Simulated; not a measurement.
Consider the substitution at a C–Si bond: `[SiH3][CH2][AlH][Cl]` + silanol → `[SiH3]O[CH2][AlH][Cl]` + SiH₄.

Program: an electronic-structure code. Geometries: PBE0-D4/def2-TZVP. ΔE: electronic, gas phase. CCSD(T)/CBS is the MP2 limit (def2-TZVPP, def2-QZVPP) plus CCSD(T) − MP2 in def2-TZVPP, frozen cores. This one scheme is used for every species. Functionals use def2-TZVPP. Each species was taken in one conformer, which may not be the lowest.

Question: Is it downhill or uphill in electronic energy at CCSD(T)/CBS, and by how much? (Estimate.)

Answer: The calculation gave: Uphill: ΔE = +121.9 kJ/mol.

Question: What do these levels give: r2SCAN-D4, r2SCAN, MP2/def2-TZVPP, SCS-MP2/def2-TZVPP, CCSD/def2-TZVPP, MP2/CBS(def2)? (Best estimate.)

Answer: Computed: r2SCAN-D4 116.1, r2SCAN 116.9, MP2/def2-TZVPP 127.7, SCS-MP2/def2-TZVPP 121.5, CCSD/def2-TZVPP 120.5, MP2/CBS(def2) 131.4 kJ/mol.

Largest T1 diagnostic among the species: 0.011.

From PBE to PBE0 (25 % exact exchange), in def2-TZVPP and without D4, ΔE moves by +6.4 kJ/mol. The D4 term adds −4.3 kJ/mol with B3LYP and −2.3 kJ/mol with PBE0; it sums over pairs of atoms, weighted by their polarisabilities, and B3LYP, whose exchange is more repulsive, gets the larger term.

B3LYP here is the variant with VWN-RPA as its local correlation; programs differ in this.

Wall times of runs on species here (5 to 11 atoms): PBE0-D4/def2-TZVPP single point (4 runs), 0.45 to 8.5 s each; CCSD(T)/def2-TZVPP single point (4 runs), 1 s to 6.2 min each. They ran on 2 to 4 threads of Arm Neoverse V2 or Intel Xeon Platinum 8259CL (where recorded). Some hosts were shared, and the program was a development build.
